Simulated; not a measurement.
Reaction (ligand exchange at the Sn–O bond): `[CH3][SnH]([OH])[OH]` + `C=N` → `C=[N][SnH]([CH3])[OH]` + H₂O

Computed with an electronic-structure code on PBE0-D4/def2-TZVP structures; ΔE is electronic, products minus reactants. CCSD(T)/CBS adds triple-zeta CCSD(T) − MP2 to the extrapolated MP2 energy (def2 sets, frozen cores). This one scheme is used for every species. Functionals use def2-TZVPP. B3LYP here is the variant with VWN-RPA as its local correlation; programs differ in this. Elements past krypton have def2 core potentials. For Sn outer-core shells are correlated without core-valence functions, which leaves a few kJ/mol of doubt a bond. One conformer a species, not always the lowest.

`[CH3][SnH]([OH])[OH]`:

Cartesian coordinates in Å:
```
C 0.265 1.563 -0.133
Sn -0.376 -0.385 0.405
O 1.129 -1.524 0.960
O -1.058 -1.126 -1.285
H -0.596 2.222 -0.245
H 0.794 1.505 -1.084
H 0.931 1.962 0.632
H -1.502 -0.593 1.667
H 1.809 -1.605 0.287
H -1.397 -2.020 -1.204
```

`C=N`:

Z-matrix (Å, degrees):
```
C
N 1 1.261
H 1 1.096 2 124.9
H 1 1.092 2 118.8 3 -180.0
H 2 1.021 1 111.0 3 -0.0
```

`C=[N][SnH]([CH3])[OH]`:

Z-matrix (Å, degrees):
```
Sn
N 1 2.053
O 1 1.978 2 107.3
C 1 2.128 2 108.1 3 -118.8
H 1 1.702 2 109.1 3 113.1
C 2 1.259 1 119.1 3 -3.4
H 3 0.959 1 113.5 2 -89.2
H 4 1.090 1 109.5 2 58.0
H 4 1.090 1 109.5 2 -61.2
H 4 1.090 1 110.2 2 178.5
H 6 1.099 2 119.4 1 179.7
H 6 1.101 2 125.4 1 -0.4
```

H₂O:

Z-matrix (Å, degrees):
```
O
H 1 0.960
H 1 0.960 2 105.1
```

| level | ΔE (kJ/mol) | difference from CCSD(T)/CBS |
| --- | --- | --- |
| ωB97X-V | 34.4 | 5.9 |
| ωB97M-V | 32.7 | 4.2 |
| r2SCAN | 34.2 | 5.7 |
| B3LYP | 37.4 | 8.9 |
| HF/def2-TZVPP | 40.7 | 12.2 |
| MP2/def2-TZVPP | 25.8 | -2.7 |
| SCS-MP2/def2-TZVPP | 30.5 | 2.0 |
| CCSD/def2-TZVPP | 31.4 | 2.9 |
| HF/def2-QZVPP | 41.1 | 12.6 |
| MP2/CBS(def2) | 25.0 | -3.5 |
| CCSD(T)/CBS | 28.5 | 0 |

Largest T1 diagnostic among the species: 0.014.

In def2-TZVPP, CCSD(T) changes the Hartree–Fock value by −11.5 kJ/mol (the triples alone add −2.1 kJ/mol) and MP2 changes it by −15.0 kJ/mol. The D4 term adds −6.4 kJ/mol with B3LYP and −3.7 kJ/mol with PBE0; it sums over pairs of atoms, weighted by their polarisabilities, and B3LYP, whose exchange is more repulsive, gets the larger term.

CCSD(T)/CBS has its own doubt, a few kJ/mol and more with outer-core shells, so smaller differences from it don't rank the levels.

Wall times of runs on species here (3 to 12 atoms): PBE0-D4/def2-TZVPP single point (4 runs), 0.2 to 6 s each on 2 to 4 threads; wB97X-V/def2-TZVPP single point (4 runs), 0.5 to 14 s each on 2 to 4 threads; wB97M-V/def2-TZVPP single point (4 runs), 0.55 to 19 s each on 2 to 4 threads; CCSD(T)/def2-QZVPP single point (2 runs), 1.4 to 21 s each on 2 threads; MP2/def2-QZVPP single point (2 runs), 15 to 58 s each on 4 threads; CCSD(T)/def2-TZVPP single point (4 runs), 0.3 s to 10 min each on 2 to 4 threads. The processor was AMD EPYC (where recorded). Some hosts were shared with other jobs. The program was a development build.
